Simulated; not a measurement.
Results of a calculation; reference values are marked as such.
Problem. Excited configurations of Bh2+: one electron is placed in a higher orbital outside [Rn] 5f14 6d4. The ground configuration is [Rn] 5f14 6d4 7s1. Code: a radial shooting solver on a logarithmic mesh with Libxc functionals. Model: Dirac Kohn-Sham, BLYP, spin-unpolarised, spherical densities, point nucleus; open shells fill j = l - 1/2 first. Excitation = E - E(ground); binding = E(ion) - E, where the ion is the core of charge +3; n* = 3/sqrt(2 binding) in atomic units, and the quantum defect is n - n*.

| outer orbital | excitation (eV) | binding (eV) | n* | quantum defect | eigenvalue (eV) | <r> (bohr) |
|---|---|---|---|---|---|---|
| 7p1/2 | 6.540 | 20.168 | 2.464 | 4.536 | -16.576 | 3.044 |
| 7d3/2 | 16.291 | 10.417 | 3.429 | 3.571 | -8.431 | 5.103 |
| 7f5/2 | 21.084 | 5.624 | 4.666 | 2.334 | -4.571 | 9.135 |

Estimate the row for 6f5/2.

Solution. excitation (eV) 18.364; binding (eV) 8.343; n* 3.831; quantum defect 2.169; eigenvalue (eV) -6.312; <r> (bohr) 5.155. The Delta-SCF ionisation energy is 26.708 eV (NIST Atomic Spectra Database: 26.7 eV, semi-empirical). Self-interaction in the functional shifts the binding energies and quantum defects, so they are the method's values and not measured ones. Spin polarisation and multiplet splitting are left out, so open shells lie too high by an amount that depends on their filling.

Beside tabulated values, note that spin-unpolarised runs miss the spin-polarisation part of the exchange energy of open shells.

Cost: 6 timed runs behind this needed 0.3 to 0.43 s of wall time each (median 0.32 s), on one thread (processor not recorded).
